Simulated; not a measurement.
# Nudged elastic band run: CH7FGeOSi

The input (input.yaml):

```yaml
crystal:
  periodic: [false, false, false]
  atoms:
    - { symbol: O, position_ang: [-0.573084, 1.65773, 0.392069] }
    - { symbol: C, position_ang: [0.232233, 0.582117, -0.130568] }
    - { symbol: Si, position_ang: [1.090399, -0.27741, 1.346344] }
    - { symbol: Ge, position_ang: [-0.99612, -0.631101, -1.126835] }
    - { symbol: F, position_ang: [-0.063068, -1.711583, -2.184373] }
    - { symbol: H, position_ang: [-0.83806, 2.224251, -0.357873] }
    - { symbol: H, position_ang: [1.02696, 0.932435, -0.832865] }
    - { symbol: H, position_ang: [2.017613, 0.679787, 2.042664] }
    - { symbol: H, position_ang: [1.864284, -1.451129, 0.810776] }
    - { symbol: H, position_ang: [0.050028, -0.762472, 2.315741] }
    - { symbol: H, position_ang: [-1.897828, 0.239428, -2.054392] }
    - { symbol: H, position_ang: [-1.836358, -1.537353, -0.186688] }
basis:
  gaussian: { orbitals: def2-SVP }
hamiltonian:
  xc: revpbe
  dispersion: d4
neb:
  order_check: false
  images: 7
  f_tol: 0.03
  max_iterations: 60
  final_atoms:
    - { symbol: O, position_ang: [0.28173281, 1.54820648, -0.66680069] }
    - { symbol: C, position_ang: [-0.32965383, 0.32062873, 0.20344308] }
    - { symbol: Si, position_ang: [0.94963404, -0.27576132, 1.39160693] }
    - { symbol: Ge, position_ang: [-1.39851566, -0.73033978, -0.96326587] }
    - { symbol: F, position_ang: [-0.46136902, -1.62223956, -2.21429469] }
    - { symbol: H, position_ang: [1.21022827, 1.38133751, -0.96007056] }
    - { symbol: H, position_ang: [0.29859545, 2.33611435, -0.08365371] }
    - { symbol: H, position_ang: [1.22644214, 0.71909819, 2.50529729] }
    - { symbol: H, position_ang: [2.32611803, -0.49982381, 0.7664792] }
    - { symbol: H, position_ang: [0.45179947, -1.56166765, 1.99155289] }
    - { symbol: H, position_ang: [-2.36034265, 0.13879516, -1.82362688] }
    - { symbol: H, position_ang: [-2.11767007, -1.8096483, -0.11266698] }
  initial_path:
    images:
      - { positions_ang: [[-0.573084, 1.65773, 0.392069], [0.232233, 0.582117, -0.130568], [1.090399, -0.27741, 1.346344], [-0.99612, -0.631101, -1.126835], [-0.063068, -1.711583, -2.184373], [-0.83806, 2.224251, -0.357873], [1.02696, 0.932435, -0.832865], [2.017613, 0.679787, 2.042664], [1.864284, -1.451129, 0.810776], [0.050028, -0.762472, 2.315741], [-1.897828, 0.239428, -2.054392], [-1.836358, -1.537353, -0.186688]] }
      - { positions_ang: [[-0.54496358, 1.63790385, 0.36650672], [0.22593872, 0.57403274, -0.16412351], [1.08522473, -0.2926478, 1.28437064], [-0.98037416, -0.64341375, -1.13308702], [-0.0703838, -1.78953649, -2.10353733], [-0.82890687, 2.21705849, -0.39181349], [0.97228039, 1.08047254, -0.55363596], [2.02927707, 0.6609318, 1.97476294], [1.865664, -1.45045343, 0.75637767], [0.06911704, -0.78242362, 2.26403569], [-1.86910462, 0.19431137, -2.10249847], [-1.87676992, -1.46153569, -0.16335788]] }
      - { positions_ang: [[-0.51684316, 1.6180777, 0.34094444], [0.21964444, 0.56594848, -0.19767901], [1.08005046, -0.3078856, 1.22239728], [-0.96462831, -0.65572651, -1.13933905], [-0.0776996, -1.86748997, -2.02270166], [-0.81975374, 2.20986598, -0.42575399], [0.91760078, 1.22851007, -0.27440692], [2.04094113, 0.64207659, 1.90686188], [1.867044, -1.44977786, 0.70197934], [0.08820608, -0.80237524, 2.21233039], [-1.84038124, 0.14919475, -2.15060493], [-1.91718184, -1.38571838, -0.14002776]] }
      - { positions_ang: [[-0.48872273, 1.59825155, 0.31538216], [0.21335016, 0.55786422, -0.23123452], [1.07487619, -0.3231234, 1.16042392], [-0.94888247, -0.66803926, -1.14559107], [-0.0850154, -1.94544346, -1.94186599], [-0.81060061, 2.20267347, -0.45969448], [0.86292117, 1.37654761, 0.00482212], [2.0526052, 0.62322139, 1.83896082], [1.868424, -1.4491023, 0.64758101], [0.10729512, -0.82232686, 2.16062508], [-1.81165786, 0.10407812, -2.1987114], [-1.95759377, -1.30990106, -0.11669764]] }
      - { positions_ang: [[-0.46060231, 1.5784254, 0.28981987], [0.20705588, 0.54977995, -0.26479003], [1.06970192, -0.3383612, 1.09845056], [-0.93313663, -0.68035202, -1.1518431], [-0.0923312, -2.02339694, -1.86103032], [-0.80144748, 2.19548095, -0.49363497], [0.80824156, 1.52458514, 0.28405116], [2.06426926, 0.60436618, 1.77105976], [1.869804, -1.44842673, 0.59318268], [0.12638417, -0.84227848, 2.10891977], [-1.78293448, 0.05896149, -2.24681787], [-1.99800569, -1.23408375, -0.09336752]] }
      - { positions_ang: [[-0.27501853, 1.57087067, 0.05066473], [0.07287845, 0.49249215, -0.14773175], [1.03968495, -0.32271123, 1.17173965], [-1.04948139, -0.69284896, -1.10469879], [-0.18459066, -1.9231076, -1.94934642], [-0.29852854, 1.99194509, -0.61024387], [0.68083003, 1.72746744, 0.19212494], [1.85481248, 0.63304918, 1.95461914], [1.98388251, -1.211276, 0.63650681], [0.20773799, -1.02212577, 2.07957805], [-1.92728653, 0.07891991, -2.14102012], [-2.02792178, -1.37797489, -0.09819239]] }
      - { positions_ang: [[-0.08943475, 1.56331594, -0.18849041], [-0.06129897, 0.43520434, -0.03067347], [1.00966798, -0.30706126, 1.24502875], [-1.16582614, -0.7053459, -1.05755448], [-0.27685011, -1.82281825, -2.03766251], [0.20439039, 1.78840923, -0.72685277], [0.55341851, 1.93034975, 0.10019872], [1.6453557, 0.66173219, 2.13817853], [2.09796101, -0.97412527, 0.67983094], [0.28909182, -1.20197307, 2.05023633], [-2.07163857, 0.09887832, -2.03522237], [-2.05783788, -1.52186602, -0.10301725]] }
      - { positions_ang: [[0.09614903, 1.55576121, -0.42764555], [-0.1954764, 0.37791653, 0.0863848], [0.97965101, -0.29141129, 1.31831784], [-1.2821709, -0.71784284, -1.01041018], [-0.36910956, -1.72252891, -2.1259786], [0.70730933, 1.58487337, -0.84346166], [0.42600698, 2.13323205, 0.00827251], [1.43589892, 0.69041519, 2.32173791], [2.21203952, -0.73697454, 0.72315507], [0.37044565, -1.38182036, 2.02089461], [-2.21599061, 0.11883674, -1.92942462], [-2.08775397, -1.66575716, -0.10784212]] }
      - { positions_ang: [[0.28173281, 1.54820648, -0.66680069], [-0.32965383, 0.32062873, 0.20344308], [0.94963404, -0.27576132, 1.39160693], [-1.39851566, -0.73033978, -0.96326587], [-0.46136902, -1.62223956, -2.21429469], [1.21022827, 1.38133751, -0.96007056], [0.29859545, 2.33611435, -0.08365371], [1.22644214, 0.71909819, 2.50529729], [2.32611803, -0.49982381, 0.7664792], [0.45179947, -1.56166765, 1.99155289], [-2.36034265, 0.13879516, -1.82362688], [-2.11767007, -1.8096483, -0.11266698]] }
```

Run as:

```bash
$ dft run input.yaml --threads 2 --pin off --max-ram 3072MiB --backend cpu --events-out ev --progress --plain --runs-dir out
```

Output, in part (warnings, iteration lines):

```
NEB end point (image 0): max|allowed force component| = 1.289e-2 eV/Å (the criterion of neb.relax_end_points is 1.000e-2)
NEB end point (image 8): max|allowed force component| = 1.167e-2 eV/Å (the criterion of neb.relax_end_points is 1.000e-2)
NEB iter   1: max|band force component| = 5.003e1 eV/Å  barrier→ = 16.0876 eV  barrier← = 13.1837 eV  Δτ_max = 0.1981 Å  (259 SCF iters)
NEB iter   2: max|band force component| = 1.675e1 eV/Å  barrier→ = 6.4694 eV  barrier← = 3.5655 eV  Δτ_max = 0.1994 Å  (238 SCF iters)
NEB iter   3: max|band force component| = 6.268e0 eV/Å  barrier→ = 4.2070 eV  barrier← = 1.3031 eV  Δτ_max = 0.2000 Å  (231 SCF iters)
NEB iter   4: max|band force component| = 2.396e0 eV/Å  barrier→ = 3.7822 eV  barrier← = 0.8782 eV  Δτ_max = 0.2000 Å  (223 SCF iters)
NEB iter   5: max|band force component| = 1.759e0 eV/Å  barrier→ = 4.0474 eV  barrier← = 1.1435 eV  Δτ_max = 0.2000 Å  (224 SCF iters)
NEB iter   6: max|band force component| = 2.165e0 eV/Å  barrier→ = 3.8933 eV  barrier← = 0.9894 eV  Δτ_max = 0.0995 Å  (217 SCF iters)
NEB iter   7: max|band force component| = 1.983e0 eV/Å  barrier→ = 3.6289 eV  barrier← = 0.7250 eV  Δτ_max = 0.0990 Å  (207 SCF iters)
NEB iter   8: max|band force component| = 9.530e-1 eV/Å  barrier→ = 3.4025 eV  barrier← = 0.4986 eV  Δτ_max = 0.1973 Å  (208 SCF iters)
NEB iter   9: max|band force component| = 1.022e0 eV/Å  barrier→ = 3.5576 eV  barrier← = 0.6537 eV  Δτ_max = 0.1011 Å  (223 SCF iters)
NEB iter  10: max|band force component| = 9.198e-1 eV/Å  barrier→ = 3.5316 eV  barrier← = 0.6277 eV  CI = image 3  Δτ_max = 0.1922 Å  (214 SCF iters)
NEB iter  11: max|band force component| = 8.919e-1 eV/Å  barrier→ = 3.3609 eV  barrier← = 0.4570 eV  CI = image 3  Δτ_max = 0.1989 Å  (214 SCF iters)
NEB iter  12: max|band force component| = 1.026e0 eV/Å  barrier→ = 3.3182 eV  barrier← = 0.4143 eV  CI = image 3  Δτ_max = 0.1963 Å  (217 SCF iters)
NEB iter  13: max|band force component| = 2.279e0 eV/Å  barrier→ = 3.3200 eV  barrier← = 0.4161 eV  CI = image 3  Δτ_max = 0.0993 Å  (220 SCF iters)
NEB iter  14: max|band force component| = 1.699e0 eV/Å  barrier→ = 3.2435 eV  barrier← = 0.3396 eV  CI = image 3  Δτ_max = 0.1977 Å  (207 SCF iters)
NEB iter  15: max|band force component| = 3.331e-1 eV/Å  barrier→ = 3.1390 eV  barrier← = 0.2351 eV  CI = image 3  Δτ_max = 0.1998 Å  (207 SCF iters)
NEB iter  16: max|band force component| = 2.063e-1 eV/Å  barrier→ = 3.1365 eV  barrier← = 0.2326 eV  CI = image 3  Δτ_max = 0.1999 Å  (206 SCF iters)
NEB iter  17: max|band force component| = 3.322e-1 eV/Å  barrier→ = 3.1196 eV  barrier← = 0.2157 eV  CI = image 3  Δτ_max = 0.1002 Å  (211 SCF iters)
NEB iter  18: max|band force component| = 1.662e-1 eV/Å  barrier→ = 3.1107 eV  barrier← = 0.2068 eV  CI = image 3  Δτ_max = 0.1003 Å  (207 SCF iters)
NEB iter  19: max|band force component| = 1.702e-1 eV/Å  barrier→ = 3.1037 eV  barrier← = 0.1998 eV  CI = image 3  Δτ_max = 0.0501 Å  (208 SCF iters)
NEB iter  20: max|band force component| = 1.146e-1 eV/Å  barrier→ = 3.1002 eV  barrier← = 0.1963 eV  CI = image 3  Δτ_max = 0.0501 Å  (207 SCF iters)
NEB iter  21: max|band force component| = 1.064e-1 eV/Å  barrier→ = 3.0966 eV  barrier← = 0.1927 eV  CI = image 3  Δτ_max = 0.0500 Å  (209 SCF iters)
NEB iter  22: max|band force component| = 9.839e-2 eV/Å  barrier→ = 3.0930 eV  barrier← = 0.1891 eV  CI = image 3  Δτ_max = 0.0502 Å  (207 SCF iters)
NEB iter  23: max|band force component| = 1.047e-1 eV/Å  barrier→ = 3.0897 eV  barrier← = 0.1858 eV  CI = image 3  Δτ_max = 0.0501 Å  (209 SCF iters)
NEB iter  24: max|band force component| = 1.439e-1 eV/Å  barrier→ = 3.0868 eV  barrier← = 0.1829 eV  CI = image 3  Δτ_max = 0.0501 Å  (205 SCF iters)
NEB iter  25: max|band force component| = 1.664e-1 eV/Å  barrier→ = 3.0843 eV  barrier← = 0.1803 eV  CI = image 3  Δτ_max = 0.1003 Å  (207 SCF iters)
NEB iter  26: max|band force component| = 1.805e-1 eV/Å  barrier→ = 3.0800 eV  barrier← = 0.1761 eV  CI = image 3  Δτ_max = 0.1006 Å  (208 SCF iters)
NEB iter  27: max|band force component| = 2.154e-1 eV/Å  barrier→ = 3.0763 eV  barrier← = 0.1724 eV  CI = image 3  Δτ_max = 0.1013 Å  (207 SCF iters)
NEB iter  28: max|band force component| = 2.907e-1 eV/Å  barrier→ = 3.0732 eV  barrier← = 0.1693 eV  CI = image 3  Δτ_max = 0.0505 Å  (207 SCF iters)
NEB iter  29: max|band force component| = 2.939e-1 eV/Å  barrier→ = 3.0705 eV  barrier← = 0.1666 eV  CI = image 3  Δτ_max = 0.0501 Å  (206 SCF iters)
NEB iter  30: max|band force component| = 2.289e-1 eV/Å  barrier→ = 3.0659 eV  barrier← = 0.1620 eV  CI = image 3  Δτ_max = 0.0501 Å  (208 SCF iters)
NEB iter  31: max|band force component| = 1.585e-1 eV/Å  barrier→ = 3.0612 eV  barrier← = 0.1573 eV  CI = image 3  Δτ_max = 0.1007 Å  (205 SCF iters)
NEB iter  32: max|band force component| = 2.042e-1 eV/Å  barrier→ = 3.0527 eV  barrier← = 0.1487 eV  CI = image 3  Δτ_max = 0.0502 Å  (206 SCF iters)
NEB iter  33: max|band force component| = 1.788e-1 eV/Å  barrier→ = 3.0475 eV  barrier← = 0.1436 eV  CI = image 3  Δτ_max = 0.0502 Å  (204 SCF iters)
NEB iter  34: max|band force component| = 2.042e-1 eV/Å  barrier→ = 3.0410 eV  barrier← = 0.1371 eV  CI = image 3  Δτ_max = 0.0501 Å  (208 SCF iters)
NEB iter  35: max|band force component| = 2.320e-1 eV/Å  barrier→ = 3.0332 eV  barrier← = 0.1293 eV  CI = image 3  Δτ_max = 0.0501 Å  (201 SCF iters)
NEB iter  36: max|band force component| = 2.447e-1 eV/Å  barrier→ = 3.0243 eV  barrier← = 0.1203 eV  CI = image 3  Δτ_max = 0.1003 Å  (202 SCF iters)
NEB iter  37: max|band force component| = 2.714e-1 eV/Å  barrier→ = 3.0034 eV  barrier← = 0.0995 eV  CI = image 3  Δτ_max = 0.2000 Å  (207 SCF iters)
NEB iter  38: max|band force component| = 4.895e-1 eV/Å  barrier→ = 2.9549 eV  barrier← = 0.0509 eV  CI = image 3  Δτ_max = 0.1013 Å  (211 SCF iters)
NEB iter  39: max|band force component| = 6.808e-1 eV/Å  barrier→ = 2.9305 eV  barrier← = 0.0266 eV  CI = image 3  Δτ_max = 0.0502 Å  (207 SCF iters)
NEB iter  40: max|band force component| = 2.571e-1 eV/Å  barrier→ = 2.9186 eV  barrier← = 0.0147 eV  CI = image 3  Δτ_max = 0.1009 Å  (210 SCF iters)
NEB iter  41: max|band force component| = 3.023e-1 eV/Å  barrier→ = 2.8982 eV  barrier← = -0.0057 eV  CI = image 3  Δτ_max = 0.0501 Å  (208 SCF iters)
NEB iter  42: max|band force component| = 1.810e-1 eV/Å  barrier→ = 2.8900 eV  barrier← = -0.0139 eV  CI = image 3  Δτ_max = 0.1000 Å  (211 SCF iters)
NEB iter  43: max|band force component| = 1.663e0 eV/Å  barrier→ = 2.8852 eV  barrier← = -0.0188 eV  CI = image 7  Δτ_max = 0.0999 Å  (209 SCF iters)
NEB iter  44: max|band force component| = 3.927e-1 eV/Å  barrier→ = 2.9021 eV  barrier← = -0.0019 eV  CI = image 3  Δτ_max = 0.1339 Å  (208 SCF iters)
NEB iter  45: max|band force component| = 1.979e0 eV/Å  barrier→ = 2.8820 eV  barrier← = -0.0219 eV  CI = image 7  Δτ_max = 0.1999 Å  (207 SCF iters)
NEB iter  46: max|band force component| = 7.400e-1 eV/Å  barrier→ = 2.9721 eV  barrier← = 0.0682 eV  CI = image 3  Δτ_max = 0.1966 Å  (207 SCF iters)
NEB iter  47: max|band force component| = 2.351e0 eV/Å  barrier→ = 2.8806 eV  barrier← = -0.0233 eV  CI = image 7  Δτ_max = 0.1999 Å  (207 SCF iters)
NEB iter  48: max|band force component| = 8.382e-1 eV/Å  barrier→ = 2.9817 eV  barrier← = 0.0778 eV  CI = image 3  Δτ_max = 0.1980 Å  (213 SCF iters)
NEB iter  49: max|band force component| = 2.521e0 eV/Å  barrier→ = 2.8800 eV  barrier← = -0.0239 eV  CI = image 7  Δτ_max = 0.1992 Å  (213 SCF iters)
NEB iter  50: max|band force component| = 1.027e0 eV/Å  barrier→ = 3.0014 eV  barrier← = 0.0975 eV  CI = image 3  Δτ_max = 0.1996 Å  (206 SCF iters)
NEB iter  51: max|band force component| = 3.239e0 eV/Å  barrier→ = 2.9626 eV  barrier← = 0.0587 eV  CI = image 6  Δτ_max = 0.0997 Å  (219 SCF iters)
NEB iter  52: max|band force component| = 1.091e0 eV/Å  barrier→ = 2.9214 eV  barrier← = 0.0175 eV  CI = image 3  Δτ_max = 0.2000 Å  (209 SCF iters)
NEB iter  53: max|band force component| = 3.560e0 eV/Å  barrier→ = 2.8800 eV  barrier← = -0.0239 eV  CI = image 7  Δτ_max = 0.2000 Å  (203 SCF iters)
NEB iter  54: max|band force component| = 1.078e0 eV/Å  barrier→ = 2.9417 eV  barrier← = 0.0377 eV  CI = image 3  Δτ_max = 0.2000 Å  (220 SCF iters)
NEB iter  55: max|band force component| = 4.092e0 eV/Å  barrier→ = 2.8842 eV  barrier← = -0.0197 eV  CI = image 7  Δτ_max = 0.1996 Å  (218 SCF iters)
NEB iter  56: max|band force component| = 4.771e0 eV/Å  barrier→ = 2.9079 eV  barrier← = 0.0040 eV  CI = image 7  Δτ_max = 0.2000 Å  (217 SCF iters)
NEB iter  57: max|band force component| = 4.020e0 eV/Å  barrier→ = 2.9228 eV  barrier← = 0.0188 eV  CI = image 7  Δτ_max = 0.1934 Å  (213 SCF iters)
NEB iter  58: max|band force component| = 3.880e0 eV/Å  barrier→ = 2.9241 eV  barrier← = 0.0202 eV  CI = image 7  Δτ_max = 0.1995 Å  (210 SCF iters)
NEB iter  59: max|band force component| = 3.421e0 eV/Å  barrier→ = 2.9211 eV  barrier← = 0.0172 eV  CI = image 7  Δτ_max = 0.2000 Å  (212 SCF iters)
NEB iter  60: max|band force component| = 4.274e0 eV/Å  barrier→ = 2.9203 eV  barrier← = 0.0164 eV  CI = image 7  Δτ_max = 0.1000 Å  (212 SCF iters)
Error: NEB band did not converge after 60 iterations: max|band force component| = 4.27e0 eV/Å (threshold 3.0e-2); raise `neb.max_iterations` in a new run, which can start from the last band evaluated (`neb.initial_path`, with `crystal.atoms` and `neb.final_atoms` set to its first and last images), …
```

It did not converge within its limit. The band didn't meet its force threshold, so its energies are provisional: the largest band force was still 4.27 eV/Å, and over the last iterations the top stayed at 2.92 eV. Neighbouring images lie up to 3.4 Å apart, so the band is torn or far too coarse. The orbitals stay closed-shell, which can raise the energy where a bond breaks towards radicals; this wasn't checked here.

Final band (atoms are numbered from 1 in the order of the input):

| image | path coordinate (Å) | energy (kJ/mol) | C2–H7 (Å) | O1–H7 (Å) |
| --- | --- | --- | --- | --- |
| 0 | 0.00 | 0.0 | 1.12 | 2.14 |
| 1 | 3.39 | 14.4 | 1.12 | 2.13 |
| 2 | 6.76 | 82.8 | 1.12 | 2.12 |
| 3 | 8.88 | 34.7 | 1.08 | 2.08 |
| 4 | 10.90 | 258.1 | 2.05 | 0.98 |
| 5 | 12.89 | 263.9 | 2.06 | 0.98 |
| 6 | 14.88 | 270.4 | 2.13 | 0.98 |
| 7 | 16.87 | 281.8 | 2.16 | 0.98 |
| 8 | 17.85 | 280.2 | 2.13 | 0.98 |

Time of the run: 13 min on 2 threads of Intel(R) Xeon(R) Platinum 8488C (Sapphire Rapids), on a shared host, peak memory 0.2 GiB.
